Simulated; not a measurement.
Reaction (ligand exchange at the Si–N bond): `C#CN[SiH3]` + `CCBS` → `CCBS[SiH3]` + `C#CN`

Program: an electronic-structure code. Geometries: PBE0-D4/def2-TZVP. ΔE: electronic, gas phase. CCSD(T)/CBS is the MP2 limit (def2-TZVPP, def2-QZVPP) plus CCSD(T) − MP2 in def2-TZVPP, frozen cores. This one scheme is used for every species. Functionals use def2-TZVPP. Each species was taken in one conformer, which may not be the lowest.

`C#CN[SiH3]`:

Cartesian coordinates in Å:
```
C -0.941 1.601 -1.462
C -0.622 0.550 -0.971
N -0.240 -0.587 -0.381
Si 0.696 -0.636 1.086
H -1.229 2.523 -1.906
H -0.528 -1.439 -0.835
H 0.894 -2.078 1.370
H 2.002 0.045 0.901
H -0.032 0.021 2.200
```

`CCBS`:

Cartesian coordinates in Å:
```
C 0.794 -1.174 -0.469
C -0.059 -0.284 0.435
B -0.808 0.859 -0.320
S -1.004 2.526 0.267
H 1.614 -0.610 -0.920
H 0.200 -1.592 -1.284
H 1.234 -2.006 0.086
H -0.853 -0.899 0.887
H 0.534 0.092 1.276
H -1.340 0.662 -1.374
H -0.312 2.425 1.417
```

`CCBS[SiH3]`:

Cartesian coordinates in Å:
```
C -1.297 -0.182 -2.111
C -1.418 -0.340 -0.596
B -0.076 -0.141 0.174
S -0.033 0.764 1.720
Si 2.050 0.534 2.195
H -2.238 -0.415 -2.615
H -0.528 -0.843 -2.517
H -1.025 0.841 -2.382
H -2.220 0.293 -0.201
H -1.722 -1.375 -0.371
H 0.945 -0.611 -0.250
H 2.386 -0.901 2.363
H 2.288 1.255 3.470
H 2.889 1.121 1.122
```

`C#CN`:

```xyz
6

C    -1.175   -0.445    0.714
C    -0.237   -0.026    0.091
N     0.772    0.489   -0.632
H    -2.002   -0.819    1.267
H     1.506    0.922   -0.091
H     1.136   -0.120   -1.350
```

(1) Is it downhill or uphill in electronic energy at CCSD(T)/CBS, and by how much? (Best estimate.)

(2) What do these levels give: BLYP-D4, r2SCAN0-D4, ωB97X-V, B2PLYP, PBE-QIDH, BLYP, r2SCANh, CAM-B3LYP, RPA@PBE/def2-TZVPP, CCSD/def2-SVP, MP2/def2-QZVPP, SCS-MP2/def2-QZVPP? (An estimate is asked.)

(3) What do rigid-rotor, harmonic-oscillator terms from PBE0-D4/def2-TZVP frequencies (298.15 K, 1 bar) make of the CCSD(T)/CBS value? (Best estimate.)

Largest T1 diagnostic among the species: 0.012.

Results:

(1) The program gave: Nearly level: ΔE = -0.2 kcal/mol.

(2) The calculation gave: BLYP-D4 0.5, r2SCAN0-D4 -0.8, ωB97X-V -0.1, B2PLYP 0.8, PBE-QIDH -0.8, BLYP 1.0, r2SCANh -0.7, CAM-B3LYP 1.8, RPA@PBE/def2-TZVPP 1.2, CCSD/def2-SVP 1.3, MP2/def2-QZVPP -0.2, SCS-MP2/def2-QZVPP 0.6 kcal/mol.

(3) The program gave: ΔZPE = +1.3 kcal/mol, ΔH = +1.3 kcal/mol, ΔS = -2 J/(mol·K), ΔG = +1.5 kcal/mol. Modes under 50 cm⁻¹ make the entropy rough.

In def2-TZVPP, CCSD(T) changes the Hartree–Fock value by −1.6 kcal/mol (the triples alone add −0.4 kcal/mol) and MP2 changes it by −1.9 kcal/mol. At CCSD(T), def2-SVP lies +1.3 kcal/mol from the extrapolated value and def2-TZVPP +0.6 kcal/mol.

Wall-clock times of runs on species here (6 to 14 atoms): BLYP-D4/def2-TZVPP single point (4 runs), 0.5 to 2.9 s each on 2 to 4 threads; PBE0-D4/def2-TZVPP single point (4 runs), 0.6 to 4.4 s each on 2 to 4 threads; wB97X-V/def2-TZVPP single point (4 runs), 1.6 to 11 s each on 2 to 4 threads; CCSD(T)/def2-TZVPP single point (4 runs), 2.9 s to 15 min each on 2 to 4 threads, plus one NVIDIA H100 GPU for one of the runs; PBE0-D4/def2-TZVP relaxation (4 runs), 4.1 to 47 s each on 2 to 4 threads; PBE0-D4/def2-TZVP vibrational analysis (4 runs), 15 s to 4.3 min each on 2 to 4 threads. They ran on AMD EPYC 7B13 or Arm Neoverse V1 (where recorded). Some hosts and some GPUs were shared, and the program was a development build.
